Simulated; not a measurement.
Program: an electronic-structure code. Geometries: PBE0-D4/def2-TZVP. ΔE: electronic, gas phase. CCSD(T)/CBS is the MP2 limit (def2-TZVPP, def2-QZVPP) plus CCSD(T) − MP2 in def2-TZVPP, frozen cores. This one scheme is used for every species. DFT in def2-TZVPP. One conformer a species, not always the lowest.

Consider the cleavage of the Si–Al bond: `C[SiH2][AlH][OH]` + `OB(O)S` → `C[SiH2]SB(O)O` + `[OH][AlH2]`.

| level | ΔE (kJ/mol) |
| --- | --- |
| PBE-D4 | -58.2 |
| ωB97M-V | -76.5 |
| r2SCAN | -67.9 |
| CCSD(T)/def2-TZVPP | -68.1 |
| MP2/def2-QZVPP | -83.0 |
| SCS-MP2/def2-QZVPP | -79.0 |
| HF/CBS(def2) | -72.7 |
| CCSD/CBS(def2) | -70.2 |

What does CCSD(T)/CBS give? (An estimate is asked.)

The program gave: -71.2 kJ/mol. The listed levels differ from it by 13.0, -5.3, 3.3, 3.1, -11.8, -7.8, -1.5, 1.0 kJ/mol.

Largest T1 diagnostic among the species: 0.012.

From PBE to PBE0 (25 % exact exchange), in def2-TZVPP and without D4, ΔE moves by −5.4 kJ/mol. The D4 term adds −8.2 kJ/mol with B3LYP and −4.4 kJ/mol with PBE0; it sums over pairs of atoms, weighted by their polarisabilities, and B3LYP, whose exchange is more repulsive, gets the larger term.

B3LYP here is the variant with VWN-RPA as its local correlation; programs differ in this.

CCSD(T)/CBS has its own doubt, a few kJ/mol and more with outer-core shells, so smaller differences from it don't rank the levels.

Wall-clock times of runs on species here (5 to 13 atoms): PBE-D4/def2-TZVPP single point (4 runs), 0.7 to 3.8 s each on 2 threads, plus one NVIDIA H100 GPU for one of the runs; PBE0-D4/def2-TZVP vibrational analysis (3 runs), 22 s to 2.4 min each on 2 threads. They ran on AMD EPYC 7R13 or Intel Xeon Platinum 8488C (where recorded). Some hosts and some GPUs were shared with other jobs. The program was a development build.
